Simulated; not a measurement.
Reaction (hydrogenolysis of a Zn–O bond): `[SiH3][O][Zn][O][SiH3]` + H₂ → `[SiH3][O][ZnH]` + `O[SiH3]`

Calculated with an electronic-structure code (gas phase, PBE0-D4/def2-TZVP geometries, no zero-point term in ΔE). CCSD(T)/CBS adds triple-zeta CCSD(T) − MP2 to the extrapolated MP2 energy (def2 sets, frozen cores). This one scheme is used for every species. Functionals use def2-TZVPP. Scalar relativity is left out up to krypton. One conformer a species, not always the lowest.

```json
{"species": "`[SiH3][O][Zn][O][SiH3]`", "r2SCAN0-D4 energy (Eh)": "-2512.42973"}
{"species": "H₂", "r2SCAN0-D4 energy (Eh)": "-1.17055"}
{"species": "`[SiH3][O][ZnH]`", "r2SCAN0-D4 energy (Eh)": "-2146.47567"}
{"species": "`O[SiH3]`", "r2SCAN0-D4 energy (Eh)": "-367.11759"}
```

Question: Work out ΔE.

Answer: ΔE = (-2146.47567) + (-367.11759) − (-2512.42973) − (-1.17055) = 0.00702 Eh = +18.4 kJ/mol. CCSD(T)/CBS gives +30.4 kJ/mol.

Largest T1 diagnostic among the species: 0.016.

In def2-TZVPP, CCSD(T) changes the Hartree–Fock value by +8.8 kJ/mol (the triples alone add +2.5 kJ/mol) and MP2 by +15.4 kJ/mol. At CCSD(T), def2-SVP lies +4.1 kJ/mol from the extrapolated value and def2-TZVPP −5.0 kJ/mol.

Wall-clock times of runs on species here: PBE0-D4/def2-TZVP vibrational analysis (4 runs), 0.15 s to 2.7 min each. They ran on 2 to 4 threads of AMD EPYC 7R13 (where recorded), plus one NVIDIA H100 GPU for one of the runs. Some shared hosts and GPUs; development build.
